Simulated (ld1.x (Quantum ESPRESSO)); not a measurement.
## PW91 PAW dataset for Er (Z = 68), scalar-relativistic all-electron reference.

Input for ld1.x (Quantum ESPRESSO) 7.5:

```
&input
   title='Er', zed=68., rel=1, dft='PW91', iswitch=3,
   config='[Xe] 4f12 5d0 6s1 6p0',
   nld=4, rlderiv=2.45, eminld=-6.0, emaxld=5.0, deld=0.02
 /
 &inputp
   pseudotype=3, lpaw=.true., tm=.true., lloc=-2, rcloc=2.05,
   nlcc=.true., new_core_ps=.true.,
   which_augfun='GAUSS', rmatch_augfun=0.65,
   file_pseudopw='Er.UPF', file_wfcaegen='ae.wfc', file_wfcncgen='nc.wfc', file_beta='beta', file_chi='chi', file_wfcusgen='us.wfc'
 /
8
5S  1  0   2.00   0.00  2.00  2.20  0.0
6S  2  0   1.00   0.00  2.00  2.20  0.0
5P  2  1   6.00   0.00  1.95  2.10  0.0
6P  3  1   0.00   0.00  1.95  2.10  0.0
5D  3  2   0.00   0.00  1.85  2.25  0.0
5D  3  2   0.00  -0.05  1.85  2.25  0.0
4F  4  3  12.00   0.00  0.75  0.90  0.0
4F  4  3   0.00   0.95  0.75  0.90  0.0
 &test
   configts(1)='4f12 5s2 5p6 5d0 6s1 6p0'
 /
```

Command:

```bash
ld1.x < Er.in > Er.out
```

Output (shortened: banner, matrices, multipoles, cross overlaps and the repeated all-electron block are left out):

```
Program LD1 v.7.5
     --------------------------- All-electron run ----------------------------

     Er
     scalar relativistic calculation

     atomic number is 68.00
     dft =PW91   lsd =0 sic =0 latt =0  beta=0.20 tr2=1.0E-14
     Exchange-correlation= PW91
                           (   1   4   2   2   0   0   0)
     mesh =1267 r(mesh) = 100.03222 a.u. xmin = -7.00 dx = 0.01250
     1 Ry =  13.60569312 eV, c = 137.03599908

     n l     nl                  e(Ry)          e(Ha)          e(eV)
     1 0     1S 1( 2.00)     -4218.0114     -2109.0057    -57388.9682
     2 0     2S 1( 2.00)      -709.0132      -354.5066     -9646.6156
     2 1     2P 1( 6.00)      -627.1273      -313.5637     -8532.5018
     3 0     3S 1( 2.00)      -159.2321       -79.6161     -2166.4632
     3 1     3P 1( 6.00)      -134.3279       -67.1639     -1827.6239
     4 0     4S 1( 2.00)       -31.7932       -15.8966      -432.5688
     4 1     4P 1( 6.00)       -23.6043       -11.8022      -321.1531
     3 2     3D 1(10.00)      -103.1664       -51.5832     -1403.6508
     5 0     5S 1( 2.00)        -4.3064        -2.1532       -58.5911
     5 1     5P 1( 6.00)        -2.4322        -1.2161       -33.0913
     4 2     4D 1(10.00)       -12.6399        -6.3199      -171.9740
     4 3     4F 1(12.00)        -0.7197        -0.3599        -9.7922
     5 2     5D 1( 0.00)        -0.4934        -0.2467        -6.7137
     6 0     6S 1( 1.00)        -0.6674        -0.3337        -9.0804
     6 1     6P 1( 0.00)        -0.4044        -0.2022        -5.5027

     final scf error:  8.5E-15 reached in  40 iterations

     Etot =  -26175.144636 Ry,  -13087.572318 Ha, -356130.985373 eV

     Ekin =   28382.003012 Ry,   14191.001506 Ha,  386156.823203 eV
     Encl =  -64208.365520 Ry,  -32104.182760 Ha, -873599.317196 eV
     Eh   =   10209.077328 Ry,    5104.538664 Ha,  138901.573196 eV
     Exc  =    -557.859457 Ry,    -278.929728 Ha,   -7590.064577 eV

     normalization and overlap integrals

     s(1S/1S) =  1.000000  <r> =   0.0204  <r2> =    0.0006  r(max) =   0.0128
     s(2S/2S) =  1.000000  <r> =   0.0865  <r2> =    0.0088  r(max) =   0.0728
     s(2P/2P) =  1.000000  <r> =   0.0767  <r2> =    0.0072  r(max) =   0.0596
     s(3S/3S) =  1.000000  <r> =   0.2253  <r2> =    0.0580  r(max) =   0.2081
     s(3P/3P) =  1.000000  <r> =   0.2245  <r2> =    0.0584  r(max) =   0.2030
     s(4S/4S) =  1.000000  <r> =   0.5081  <r2> =    0.2915  r(max) =   0.4750
     s(4P/4P) =  1.000000  <r> =   0.5391  <r2> =    0.3307  r(max) =   0.4931
     s(3D/3D) =  1.000000  <r> =   0.2038  <r2> =    0.0487  r(max) =   0.1662
     s(5S/5S) =  1.000000  <r> =   1.2528  <r2> =    1.7693  r(max) =   1.1113
     s(5P/5P) =  1.000000  <r> =   1.4932  <r2> =    2.5434  r(max) =   1.2751
     s(4D/4D) =  1.000000  <r> =   0.5838  <r2> =    0.3958  r(max) =   0.5120
     s(4F/4F) =  1.000000  <r> =   0.8266  <r2> =    0.9469  r(max) =   0.5120
     s(5D/5D) =  1.000000  <r> =   2.7935  <r2> =    9.5255  r(max) =   1.9748
     s(6S/6S) =  1.000000  <r> =   3.6259  <r2> =   14.8433  r(max) =   3.1361
     s(6P/6P) =  1.000000  <r> =   4.7883  <r2> =   25.8515  r(max) =   4.1288

     ------------------------ End of All-electron run ------------------------

     --------------------- Generating PAW atomic setup --------------------

      Generating local potential from pseudized AE potential:
      Matching radius rcloc =   2.0500
      Enforcing V''(0)=0 (lloc=-2)

      Local pseudo, rcloc= 2.025 Estimated cut-off energy=     7.77 Ry

      Computing core charge for nlcc:

       r > 0.67 : true rho core
      Core charge pseudized with two Bessel functions
      Integrated core pseudo-charge :  27.24
      Wfc-us  5S rcutus= 2.183  Estimated cut-off energy=    11.78 Ry
      Wfc-us  6S rcutus= 2.183  Estimated cut-off energy=    24.03 Ry
      Wfc-us  5P rcutus= 2.076  Estimated cut-off energy=    19.30 Ry
      Wfc-us  6P rcutus= 2.076  Estimated cut-off energy=    33.70 Ry
      Wfc-us  5D rcutus= 2.238  Estimated cut-off energy=    22.35 Ry
      Wfc-us  5D rcutus= 2.238  Estimated cut-off energy=    23.48 Ry
      Wfc-us  4F rcutus= 0.910  Estimated cut-off energy=   189.36 Ry
      Wfc-us  4F rcutus= 0.910  Estimated cut-off energy=   200.84 Ry

     Required augmentation: GAUSS   radius:    0.650000
     Message from routine us2paw:
     GAUSS augmentation functions are ususally harder than BESSEL; use BESSEL instead unless you have discontinuity in local potential

     Estimated PAW energy = -888.441559 Ryd

     ------------------- End of pseudopotential generation -------------------

     Computing logarithmic derivative in   2.45779
     Computing logarithmic derivative in   2.45779
     Computing the partial wave expansion
     R is outside the sphere for l=    0 j= 0.00
     R is outside the sphere for l=    0 j= 0.00
     R is outside the sphere for l=    1 j= 0.00
     R is outside the sphere for l=    1 j= 0.00
     R is outside the sphere for l=    2 j= 0.00
     R is outside the sphere for l=    2 j= 0.00
     R is outside the sphere for l=    3 j= 0.00
     R is outside the sphere for l=    3 j= 0.00

     ---------------------- Testing the pseudopotential ----------------------

     Er
     scalar relativistic calculation

     atomic number is 68.00   valence charge is 22.00
     dft = SLA  PW   GGX  GGC   lsd =0 sic =0 latt =0  beta=0.20 tr2=1.0E-14
     mesh =1267 r(mesh) = 100.03222 xmin = -7.00 dx = 0.01250

     n l     nl             e AE (Ry)        e PS (Ry)    De AE-PS (Ry)
     4 3     4F   1(12.00)       -0.71971       -0.72053        0.00082
     1 0     5S   1( 2.00)       -4.30637       -4.30636       -0.00001
     2 1     5P   1( 6.00)       -2.43216       -2.43233        0.00016
     3 2     5D   1( 0.00)       -0.49345       -0.49357        0.00013
     2 0     6S   1( 1.00)       -0.66739       -0.66718       -0.00021
     3 1     6P   1( 0.00)       -0.40444       -0.40447        0.00003

     eps = 1.0E-15  iter = 21

     Etot =  -26175.144636 Ry,  -13087.572318 Ha, -356130.985373 eV
     Etotps =  -888.441572 Ry,    -444.220786 Ha,  -12087.863384 eV

     Ekin =     716.296246 Ry,     358.148123 Ha,    9745.706902 eV
     Encl =   -1409.856634 Ry,    -704.928317 Ha,  -19182.076709 eV
     Ehrt =     362.975844 Ry,     181.487922 Ha,    4938.537946 eV
     Ecxc =    -557.857028 Ry,    -278.928514 Ha,   -7590.031524 eV
     (Ecc =    -112.896161 Ry,     -56.448081 Ha,   -1536.030523 eV)

     ---------------------- End of pseudopotential test ----------------------
```

Generation and configuration tests took about 3.6 s on one core of a shared server CPU.

Transferability test of the new file with ld1.x, input:

```
&input
   title='Er', zed=68., rel=1, dft='PW91', iswitch=2,
   config='[Xe] 4f12 5d0 6s1 6p0'
 /
 &test
   file_pseudo='Er.UPF', nconf=8,
   configts(1)='4f12 5s2 5p6 5d0 6s1 6p0',
   configts(2)='4f12 5s2 5p6 5d0 6s2 6p0',
   configts(3)='4f12 5s2 5p6 5d0 6s0 6p0',
   configts(4)='4f11 5s2 5p6 5d0 6s0 6p0',
   configts(5)='4f13 5s2 5p6 5d0 6s0 6p0',
   configts(6)='4f11 5s2 5p6 5d0 6s2 6p0',
   configts(7)='4f12 5s2 5p6 5d1 6s1 6p0',
   configts(8)='4f12 5s1 5p6 5d0 6s2 6p0'
 /
```

```bash
ld1.x < Er.test.in > Er.test.out
```

Pseudopotential blocks of its output, shortened (energy terms left out):

```
     ---------------------- Testing the pseudopotential ----------------------

     n l     nl             e AE (Ry)        e PS (Ry)    De AE-PS (Ry)
     4 3     4F   1(12.00)       -0.71971       -0.72053        0.00082
     1 0     5S   1( 2.00)       -4.30637       -4.30636       -0.00001
     2 1     5P   1( 6.00)       -2.43216       -2.43233        0.00016
     3 2     5D   1( 0.00)       -0.49345       -0.49357        0.00013
     2 0     6S   1( 1.00)       -0.66739       -0.66718       -0.00021
     3 1     6P   1( 0.00)       -0.40444       -0.40447        0.00003

     eps = 2.9E-15  iter = 21

     Etot =  -26175.144636 Ry,  -13087.572318 Ha, -356130.985373 eV
     Etotps =  -888.441571 Ry,    -444.220786 Ha,  -12087.863375 eV

     ---------------------- End of pseudopotential test ----------------------
```

The test run then stopped with an error in new_paw_hamiltonian: “negative rho”.
